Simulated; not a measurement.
Reactions of `C#C[SiH2]CN`.

Computed with an electronic-structure code on PBE0-D4/def2-TZVP structures; ΔE is electronic, products minus reactants. CCSD(T)/CBS is the MP2 limit (def2-TZVPP, def2-QZVPP) plus CCSD(T) − MP2 in def2-TZVPP, frozen cores. This one scheme is used for every species. DFT in def2-TZVPP. Triplets are unrestricted, without spin–orbit coupling. For Se outer-core shells are correlated without core-valence functions, which leaves a few kJ/mol of doubt a bond. Scalar relativity is left out up to krypton. One conformer a species, not always the lowest.

```
                                        reaction  B2PLYP (eV)  PBE0-D4 (eV)  PBE-D4 (eV)  CCSD(T)/CBS(def2) (eV)
      `C#C[SiH2]CN` + HCl → `C#C[SiH2]CCl` + NH₃        -0.18         -0.15        -0.17                   -0.19
       `C#C[SiH2]CN` + H₂S → `NC[SiH2]S` + `C#C`        -0.17         -0.21        -0.21                   -0.19
     `C#C[SiH2]CN` + PH₃ → `C#C[SiH2]P` + CH₃NH₂        -0.30         -0.35        -0.35                   -0.30
   `C#C[SiH2]CN` + `NBO` → `NBOCN` + `C#C[SiH3]`         0.54          0.59         0.59                    0.60
`C#C[SiH2]CN` → `C#C[SiH2]N` + `[CH2]` (triplet)         3.35          3.50         3.63                    3.46
                  `C#C[SiH2]CN` → `C[SiH](C)C#N`        -2.43         -2.36        -2.34                   -2.36
     `C#C[SiH2]CN` + NH₃ → `C#C[SiH2]N` + CH₃NH₂        -0.65         -0.56        -0.52                   -0.59
       `C#C[SiH2]CN` + H₂O → `NC[SiH2]O` + `C#C`        -0.59         -0.50        -0.47                   -0.53
       `C#C[SiH2]CN` + H–F → `NC[SiH2]F` + `C#C`        -1.03         -0.88        -0.86                   -0.95
  `C#C[SiH2]CN` + H₂Se → `NC[SeH]` + `C#C[SiH3]`         0.35          0.39         0.36                    0.38
```

Largest T1 diagnostic: 0.014, for `C#C[SiH2]P`.

Wall-clock times of runs on species here (2 to 12 atoms): PBE-D4/def2-TZVPP single point (22 runs), 0.2 to 3.7 s each on 2 to 4 threads; CCSD(T)/def2-QZVPP single point (10 runs), 0.75 to 10 s each on 2 threads, plus one NVIDIA H100 GPU for one of the runs; CCSD(T)/def2-TZVPP single point (22 runs), 0.25 s to 6.1 min each on 2 to 4 threads; PBE0-D4/def2-TZVP vibrational analysis (19 runs), 0.8 s to 2.8 min each on 2 to 4 threads. They ran on various AMD EPYC, Arm Neoverse and Intel Xeon processors (where recorded). Some hosts and some GPUs were shared, and the program was a development build.
